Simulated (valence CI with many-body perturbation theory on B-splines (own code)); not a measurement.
Level structure of Th59+

Computed by relativistic CI+MBPT: three valence electrons over a frozen Dirac-Fock core [Ar] 3d10, a basis of 11 s, 11 p, 10 d, 8 f, 5 g, 2 h functions for each j, with the one-electron correlation potential Σ1 (screened to all orders), the two-electron term Σ2, the three-electron term Σ3, Breit, model QED; selected single and double excitations, second order for the rest, scaled by the run's own slope (own B-spline code, finite nucleus).

No measured spectrum was set against this ion. As an estimate, large intervals hold to a few tenths of a per cent, small ones and those within an open d or f shell to about a per cent.

Levels 46 to 90 of 171, with energies above the lowest level, (4s^2 4p1/2) J=1/2. "Leading %" is the weight of the configuration and term that name the level; weights of strongly mixed levels are sums over their largest components and can fall short, so below about 35 % the name and the second component can differ from the true leading terms, or belong to a minority configuration. In the jj column 3d3/2^4 stands for four electrons in 3d with j = 3/2. Lifetimes count E1, E2, E3, M1 and M2 decay at the calculated energies, and are blank where another channel may lead or the interval is too uncertain; long ones can be off by a factor of two.

| No. | Configuration | Term | J | E (Ry) | Leading % | Leading jj | Second component | Lifetime |
| --- | --- | --- | --- | --- | --- | --- | --- | --- |
| 46 | 4s4p4d | ²F° | 7/2 | 71.311 | 61 | 4s 4p3/2 4d5/2 (95 %) | 30 % 4s4p4d ⁴D° | 793 fs |
| 47 | 4s4p4d | ²D° | 3/2 | 71.388 | 43 | 4s 4p3/2 4d5/2 (92 %) | 41 % 4s4p4d ²P° | 783 fs |
| 48 | 4s4p4d | ²F° | 7/2 | 72.100 | 65 | 4s 4p3/2 4d5/2 (98 %) | 27 % 4s4p4d ⁴D° | 273 fs |
| 49 | 4s4p4d | ²P° | 1/2 | 72.504 | 84 | 4s 4p3/2 4d5/2 (96 %) | 8 % 4s4p4d ⁴D° | 811 fs |
| 50 | 4s4p4d | ²P° | 3/2 | 72.882 | 75 | 4s 4p3/2 4d5/2 (99 %) | 9 % 4s4p4d ⁴P° | 255 fs |
| 51 | 4s4p4d | ²D° | 5/2 | 73.198 | 61 | 4s 4p3/2 4d5/2 (96 %) | 24 % 4s4p4d ²F° | 229 fs |
| 52 | 4p²4d | ²F | 5/2 | 76.637 | 50 | 4p1/2 4p3/2 4d3/2 (96 %) | 39 % 4p²4d ⁴F | 527 fs |
| 53 | 4p²4d | ⁴F | 3/2 | 76.855 | 41 | 4p1/2 4p3/2 4d3/2 (99 %) | 25 % 4p²4d ⁴D | 379 fs |
| 54 | 4p²4d | ⁴D | 1/2 | 76.889 | 81 | 4p1/2 4p3/2 4d3/2 (99 %) | 15 % 4p²4d ²P | 385 fs |
| 55 | 4p²4d | ²G | 7/2 | 77.334 | 51 | 4p1/2 4p3/2 4d3/2 (95 %) | 25 % 4p²4d ²F | 390 fs |
| 56 | 4p²4f | ²F° | 5/2 | 78.446 | 41 | 4p1/2^2 4f5/2 (99 %) | 30 % 4p²4f ⁴G° | 1.24 ps |
| 57 | 4p²4d | ²D | 3/2 | 78.491 | 41 | 4p1/2 4p3/2 4d3/2 (96 %) | 27 % 4p²4d ²P | 147 fs |
| 58 | 4p²4d | ²D | 5/2 | 78.637 | 35 | 4p1/2 4p3/2 4d3/2 (92 %) | 18 % 4p²4d ⁴F | 153 fs |
| 59 | 4p²4d | ²P | 1/2 | 78.676 | 36 | 4p1/2 4p3/2 4d3/2 (95 %) | 35 % 4p²4d ⁴P | 163 fs |
| 60 | 4p²4f | ²F° | 7/2 | 79.897 | 36 | 4p1/2^2 4f7/2 (99 %) | 17 % 4p²4f ⁴F° | 1.98 ps |
| 61 | 4p²4d | ⁴D | 7/2 | 81.052 | 48 | 4p1/2 4p3/2 4d5/2 (99 %) | 34 % 4p²4d ⁴F | 410 fs |
| 62 | 4p²4d | ²G | 9/2 | 81.375 | 62 | 4p1/2 4p3/2 4d5/2 (95 %) | 33 % 4p²4d ⁴F | 641 fs |
| 63 | 4p²4d | ²P | 3/2 | 81.667 | 49 | 4p1/2 4p3/2 4d5/2 (97 %) | 24 % 4p²4d ⁴P | 384 fs |
| 64 | 4p²4d | ²D | 5/2 | 81.792 | 38 | 4p1/2 4p3/2 4d5/2 (94 %) | 32 % 4p²4d ²F | 422 fs |
| 65 | 4s4d² | ⁴F | 3/2 | 82.521 | 76 | 4s 4d3/2^2 (94 %) | 19 % 4s4d² ²D | 132 fs |
| 66 | 4p²4d | ²F | 7/2 | 82.726 | 60 | 4p1/2 4p3/2 4d5/2 (91 %) | 17 % 4p²4d ⁴F | 373 fs |
| 67 | 4p²4d | ⁴P | 5/2 | 82.745 | 40 | 4p1/2 4p3/2 4d5/2 (94 %) | 30 % 4p²4d ²D | 284 fs |
| 68 | 4p²4d | ²D | 3/2 | 83.083 | 60 | 4p1/2 4p3/2 4d5/2 (94 %) | 16 % 4p²4d ²P | 338 fs |
| 69 | 4p²4d | ²P | 1/2 | 83.112 | 55 | 4p1/2 4p3/2 4d5/2 (95 %) | 36 % 4p²4d ²S | 418 fs |
| 70 | 4s4d² | ⁴F | 5/2 | 83.137 | 45 | 4s 4d3/2^2 (90 %) | 24 % 4s4d² ²D | 116 fs |
| 71 | 4p³ | ²P° | 3/2 | 83.733 | 50 | 4p3/2^3 (98 %) | 28 % 4p³ ²D° | 131 fs |
| 72 | 4s4d² | ⁴P | 1/2 | 83.763 | 56 | 4s 4d3/2^2 (93 %) | 29 % 4s4d² ²S | 122 fs |
| 73 | 4s4d² | ⁴F | 7/2 | 86.311 | 58 | 4s 4d3/2 4d5/2 (69 %) | 10 % 4s4d² ²G | 322 fs |
| 74 | 4s4d² | ⁴F | 5/2 | 86.535 | 34 | 4s 4d3/2 4d5/2 (74 %) | 20 % 4s4d² ⁴P | 291 fs |
| 75 | 4s4d² | ²G | 9/2 | 86.652 | 41 | 4s 4d3/2 4d5/2 (56 %) | 22 % 4s4p4f ⁴G | 351 fs |
| 76 | 4s4d² | ⁴P | 3/2 | 86.877 | 71 | 4s 4d3/2 4d5/2 (90 %) | 12 % 4s4d² ²D | 245 fs |
| 77 | 4s4d² | ²G | 7/2 | 87.213 | 41 | 4s 4d3/2 4d5/2 (71 %) | 16 % 4s4d² ⁴F | 254 fs |
| 78 | 4s4p4f | ⁴D | 3/2 | 87.432 | 32 | 4s 4p3/2 4f5/2 (59 %) | 21 % 4s4p4f ⁴F | 421 fs |
| 79 | 4s4d² | ⁴P | 5/2 | 87.476 | 28 | 4s 4d3/2 4d5/2 (49 %) | 22 % 4s4p4f ⁴F | 319 fs |
| 80 | 4s4p4f | ⁴F | 7/2 | 87.589 | 33 | 4s 4p3/2 4f5/2 (68 %) | 18 % 4s4p4f ²F | 442 fs |
| 81 | 4s4p4f | ⁴D | 1/2 | 87.727 | 98 | 4s 4p3/2 4f5/2 (98 %) |  | 1.37 ps |
| 82 | 4s4d² | ²F | 5/2 | 87.776 | 42 | 4s 4d3/2 4d5/2 (60 %) | 14 % 4s4d² ⁴F | 254 fs |
| 83 | 4s4p4f | ⁴D | 3/2 | 87.999 | 36 | 4s 4d3/2 4d5/2 (54 %) | 23 % 4s4d² ²P | 289 fs |
| 84 | 4s4p4f | ⁴F | 9/2 | 88.103 | 51 | 4s 4p3/2 4f7/2 (57 %) | 28 % 4s4p4f ⁴G | 581 fs |
| 85 | 4s4d² | ²P | 1/2 | 88.265 | 64 | 4s 4d3/2 4d5/2 (89 %) | 26 % 4s4d² ⁴P | 181 fs |
| 86 | 4s4p4f | ⁴G | 11/2 | 88.458 | 100 | 4s 4p3/2 4f7/2 (100 %) |  | 2.18 ps |
| 87 | 4s4p4f | ²F | 7/2 | 88.629 | 42 | 4s 4p3/2 4f7/2 (88 %) | 24 % 4s4p4f ⁴D | 1.66 ps |
| 88 | 4s4p4f | ²F | 5/2 | 88.747 | 55 | 4s 4p3/2 4f5/2 (50 %) | 29 % 4s4p4f ⁴D | 381 fs |
| 89 | 4s4p4f | ²G | 9/2 | 88.902 | 47 | 4s 4p3/2 4f5/2 (31 %) | 35 % 4s4d² ⁴F | 675 fs |
| 90 | 4s4p4f | ²F | 5/2 | 89.349 | 47 | 4s 4p3/2 4f7/2 (51 %) | 34 % 4s4p4f ²D | 488 fs |

The calculation behind this took 1.9 min on one thread of AMD EPYC 7R43 (Zen 3). The host was shared with other jobs.
